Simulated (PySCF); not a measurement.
H₆GaNO, singlet, at a GFN2-xTB geometry (such geometries of metal compounds can be far from the true shape). Base run: B3LYP/6-31G, polarisability run with PySCF.

Input for PySCF:
```python
from pyscf import gto, scf, dft
from pyscf.prop import polarizability

mol = gto.Mole()
mol.atom = '''
    Ga   -0.345727   -0.137813    0.331759
    H     0.133480   -1.078313    1.456274
    H    -1.786997   -0.257487   -0.204090
    O     0.388596    1.433018    0.258961
    H     0.334730    2.257283    0.728752
    N     0.825891   -0.798781   -1.350163
    H     0.614019   -0.136893   -2.095703
    H     0.737725   -1.743587   -1.715265
    H     1.794587   -0.641477   -1.075033
'''
mol.basis = '6-31g'
mol.charge = 0
mol.spin = 0
mol.verbose = 3
mol.build()

mf = dft.RKS(mol)
mf.xc = 'b3lyp'
mf.kernel()
alpha = mf.Polarizability().polarizability()[2, 2]
print('alpha_zz =', alpha)
```

The base run was repeated with changes; each row names its change, and settings that it needs were set with it.

```json
[
 {"change": "base", "alpha_zz (bohr³)": "32.66", "basis functions": "57"},
 {"change": "finite field (a.u.) = 0.005; conv_tol = 1e-11", "alpha_zz (bohr³)": "32.67", "basis functions": "57"},
 {"change": "functional = hf", "alpha_zz (bohr³)": "27.87", "basis functions": "57"},
 {"change": "finite field (a.u.) = 2e-4; conv_tol = 1e-6", "alpha_zz (bohr³)": "35.68", "basis functions": "57"},
 {"change": "finite field (a.u.) = 0.001; conv_tol = 1e-11", "alpha_zz (bohr³)": "32.66", "basis functions": "57"},
 {"change": "finite field (a.u.) = 0.001; conv_tol = 1e-6", "alpha_zz (bohr³)": "32.74", "basis functions": "57"},
 {"change": "functional = pbe0", "alpha_zz (bohr³)": "32.21", "basis functions": "57"},
 {"change": "functional = pbe", "alpha_zz (bohr³)": "34.73", "basis functions": "57"},
 {"change": "basis = STO-3G", "alpha_zz (bohr³)": "18.76", "basis functions": "34"},
 {"change": "basis = cc-pVDZ", "alpha_zz (bohr³)": "37.76", "basis functions": "85"},
 {"change": "basis = def2-SVP", "alpha_zz (bohr³)": "37.12", "basis functions": "90"},
 {"change": "finite field (a.u.) = 2e-4; conv_tol = 1e-11", "alpha_zz (bohr³)": "32.66", "basis functions": "57"}
]
```

Finite-field rows take the second difference of the energy in a field along z; a small field with loose convergence shows SCF noise divided by the square of the field, and a large one adds hyperpolarisability.
